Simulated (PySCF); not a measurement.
PySCF was given this input:
```python
from pyscf import gto, scf, dft

mol = gto.M(
    atom='''
C    -0.000000   -0.000000   -0.508461
O     0.000000    0.000000    0.582131
H    -0.000000   -0.000000   -1.606281
''',
    basis='cc-pvtz',
    charge=1,
    spin=0,
    verbose=5,
)

mf = dft.RKS(mol)
mf.xc = 'camb3lyp'
mf.kernel()
mf.analyze()
```

### Question
What does this run give for the HOMO-LUMO gap, HOMO energy, number of basis functions, nuclear repulsion energy, total energy?

### Answer

```yaml
HOMO-LUMO gap: 15.87 eV
HOMO energy: -24.54 eV
number_of_basis_functions: 74
nuclear_repulsion_energy: 28.1172 Eh
total_energy: -113.5449 Eh
```
